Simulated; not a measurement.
The numbers below are computed, except where a source is named.
Effect of the nuclear size on neutral meitnerium, [Rn] 5f14 6d7 7s2. Level of theory: Dirac Kohn-Sham, BLYP, spin-unpolarised, spherical densities, finite nucleus; open shells fill j = l - 1/2 first; Fermi nuclear charge, rms radius 6.02 fm (a radial shooting solver on a logarithmic mesh with Libxc functionals). The rms radius is varied about that value; shifts are against it.

| rms radius (fm) | total energy shift (eV) | density at nucleus (e/bohr^3) | 1s1/2 shift (meV) | 2s1/2 shift (meV) | 6s1/2 shift (meV) | 6p1/2 shift (meV) | 7s1/2 shift (meV) | 6d5/2 shift (meV) | 7p1/2 (empty) shift (meV) |
|---|---|---|---|---|---|---|---|---|---|
| 5.2671 | -467 | 3.002e+07 | -169000 | -34700 | -157 | -15.7 | -14.5 | 6.35 | 1.00 |
| 5.4598 | -348 | 2.911e+07 | -126000 | -25900 | -117 | -11.7 | -10.8 | 4.74 | 0.747 |
| 6.0196 | 0 | 2.675e+07 | 0.000 | 0.000 | 0.000 | 0.000 | 0.000 | 0.000 | 0.000 |
| 6.5132 | 311 | 2.499e+07 | 112000 | 23100 | 104 | 10.5 | 9.60 | -4.23 | -0.664 |
| 7.0189 | 633 | 2.342e+07 | 229000 | 46900 | 212 | 21.5 | 19.5 | -8.61 | -1.35 |

Slopes of the eigenvalues against <r^2> in GHz/fm^2, as finite differences over the two radii next to the reference (eigenvalue slopes, not the field-shift constants of lines): 1s1/2 4570000, 2s1/2 938000, 6s1/2 4250, 6p1/2 427, 7s1/2 391, 6d5/2 -172, 7p1/2 (empty) -27.0.

Run times: 5 timed runs behind this needed 0.22 s of wall time each, on one thread (processor not recorded).
